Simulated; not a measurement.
## A relaxation, step by step

CH6AlF3Si, singlet, PBE0-D4/def2-TZVP. Settings:

```yaml
hamiltonian: {xc: pbe0, dispersion: d4}
relax: {f_tol: 0.005, max_steps: 200}
```

Start, a step off a saddle point along its unstable mode:

```xyz
12
angstrom
Al -0.8534 -0.4019 -0.0902
F 0.2561 -0.6317 1.2193
F 0.8116 -0.2305 -0.9225
F -1.3772 -1.9697 -0.5733
Si 2.0633 -0.4955 0.2195
C -1.9448 1.1703 -0.2369
H 2.3256 0.2279 1.4927
H 2.2185 -1.9944 0.3221
H 3.1047 0.0572 -0.7422
H -1.4218 2.0299 -0.0623
H -2.7166 1.0631 0.5735
H -2.4659 1.1754 -1.1996
```

```json
{"step": "1", "energy less the last (meV)": "520.2", "largest force component (eV/Å)": "2.805"}
{"step": "2", "energy less the last (meV)": "288.1", "largest force component (eV/Å)": "1.189"}
{"step": "3", "energy less the last (meV)": "139.8", "largest force component (eV/Å)": "0.446"}
{"step": "4", "energy less the last (meV)": "69.2", "largest force component (eV/Å)": "0.915"}
{"step": "5", "energy less the last (meV)": "62.8", "largest force component (eV/Å)": "0.952"}
{"step": "6", "energy less the last (meV)": "18.7", "largest force component (eV/Å)": "0.313"}
{"step": "7", "energy less the last (meV)": "4.4", "largest force component (eV/Å)": "0.159"}
{"step": "8", "energy less the last (meV)": "2.1", "largest force component (eV/Å)": "0.103"}
{"step": "9", "energy less the last (meV)": "1.4", "largest force component (eV/Å)": "0.083"}
{"step": "10", "energy less the last (meV)": "1.0", "largest force component (eV/Å)": "0.024"}
{"step": "11", "energy less the last (meV)": "0.8", "largest force component (eV/Å)": "0.011"}
{"step": "12", "energy less the last (meV)": "0.6", "largest force component (eV/Å)": "0.020"}
{"step": "13", "energy less the last (meV)": "0.4", "largest force component (eV/Å)": "0.024"}
{"step": "14", "energy less the last (meV)": "0.3", "largest force component (eV/Å)": "0.037"}
{"step": "15", "energy less the last (meV)": "0.2", "largest force component (eV/Å)": "0.041"}
{"step": "16", "energy less the last (meV)": "0.1", "largest force component (eV/Å)": "0.030"}
{"step": "17", "energy less the last (meV)": "0.0", "largest force component (eV/Å)": "0.013"}
{"step": "18", "energy less the last (meV)": "0.0", "largest force component (eV/Å)": "0.006"}
{"step": "19", "energy less the last (meV)": "0.0", "largest force component (eV/Å)": "0.003"}
```

Step 18, positions (Å) and forces (eV/Å):

```csv
atom,x,y,z,Fx,Fy,Fz
Al1,-0.933,-0.505,0.076,0.002,-0.001,0.001
F2,-0.137,-0.780,1.525,0.000,-0.001,-0.001
F3,0.826,-0.139,-0.741,0.000,0.001,0.002
F4,-1.290,-1.893,-0.753,-0.001,0.000,0.000
Si5,2.256,-0.471,0.058,0.000,-0.003,-0.006
C6,-1.975,1.103,-0.164,0.003,0.001,0.000
H7,2.361,0.487,1.170,0.000,-0.001,0.000
H8,2.219,-1.887,0.454,-0.002,0.001,0.004
H9,3.262,-0.212,-0.993,0.001,0.003,0.001
H10,-1.484,1.975,0.277,0.000,0.001,0.000
H11,-2.955,1.009,0.312,-0.004,0.000,0.001
H12,-2.151,1.314,-1.222,0.000,0.000,-0.002
```

Last step (19):

```
12
angstrom
Al -0.9328 -0.5054 0.0763
F -0.1362 -0.7796 1.5254
F 0.8258 -0.1395 -0.7411
F -1.2911 -1.8928 -0.7518
Si 2.2556 -0.4715 0.0575
C -1.9742 1.1028 -0.1635
H 2.3610 0.4869 1.1692
H 2.2192 -1.8873 0.4538
H 3.2614 -0.2105 -0.9931
H -1.4848 1.9743 0.2792
H -2.9557 1.0082 0.3100
H -2.1482 1.3144 -1.2219
```

The run took 54 s on 8 CPU threads of an Arm Neoverse V1 (shared host), with 0.76 GiB of host memory at its peak.
